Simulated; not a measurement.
Reactions of CH$_{6}$AlBO (`C[BH][AlH][OH]`).

Program: an electronic-structure code. Geometries: PBE0-D4/def2-TZVP. ΔE: electronic, gas phase. CCSD(T)/CBS adds triple-zeta CCSD(T) − MP2 to the extrapolated MP2 energy (def2 sets, frozen cores). This one scheme is used for every species. DFT in def2-TZVPP. For Ge, Se outer-core shells are correlated without core-valence functions, which leaves a few kJ/mol of doubt a bond. Scalar relativity is left out up to krypton. Each species was taken in one conformer, which may not be the lowest.

| reaction | CCSD(T)/CBS(def2) (kJ/mol) |
| --- | --- |
| `C[BH][AlH][OH]` → `OB[CH2][AlH2]` | -58 |
| `C[BH][AlH][OH]` + `CC[Se]C` → `CBCC` + `C[Se][AlH][OH]` | ? |
| `C[BH][AlH][OH]` + `O[SiH](O)F` → `CBO[SiH](O)F` + `[OH][AlH2]` | -174 |
| `C[BH][AlH][OH]` → `B[CH2][AlH][OH]` | -73 |
| `C[BH][AlH][OH]` + H₂ → `[BH2][AlH][OH]` + CH₄ | -23 |
| `C[BH][AlH][OH]` + H₂ → `C[BH][AlH2]` + H₂O | 123 |
| `C[BH][AlH][OH]` + `C[SiH3]` → `C[BH][AlH][SiH2]C` + H₂O | ? |
| `C[BH][AlH][OH]` + H₂Se → `[OH][AlH][BH][SeH]` + CH₄ | -120 |
| `C[BH][AlH][OH]` + `[BH2][GeH2][CH3]` → `C[BH][AlH2]` + `[BH2][GeH]([CH3])[OH]` | ? |
| `C[BH][AlH][OH]` + `[SiH3]S` → `CS[SiH3]` + `[BH2][AlH][OH]` | 58 |

(1) Fill in the missing values. (Estimate.)

Largest T1 diagnostic: 0.014, for `[OH][AlH][BH][SeH]`.

## Answers

(1) The program gave: `C[BH][AlH][OH]` + `CC[Se]C` → `CBCC` + `C[Se][AlH][OH]`: -193.3 kJ/mol; `C[BH][AlH][OH]` + `C[SiH3]` → `C[BH][AlH][SiH2]C` + H₂O: +138.3 kJ/mol; `C[BH][AlH][OH]` + `[BH2][GeH2][CH3]` → `C[BH][AlH2]` + `[BH2][GeH]([CH3])[OH]`: +117.3 kJ/mol.

Wall-clock times of runs on species here (2 to 15 atoms): PBE0-D4/def2-TZVPP single point (22 runs), 0.05 to 5.5 s each; PBE0-D4/def2-TZVP vibrational analysis (18 runs), 0.15 s to 2.8 min each. They ran on 2 to 4 threads of various AMD EPYC, Arm Neoverse and Intel Xeon processors (where recorded). Some hosts were shared, so the times are rough. The program was a development build.
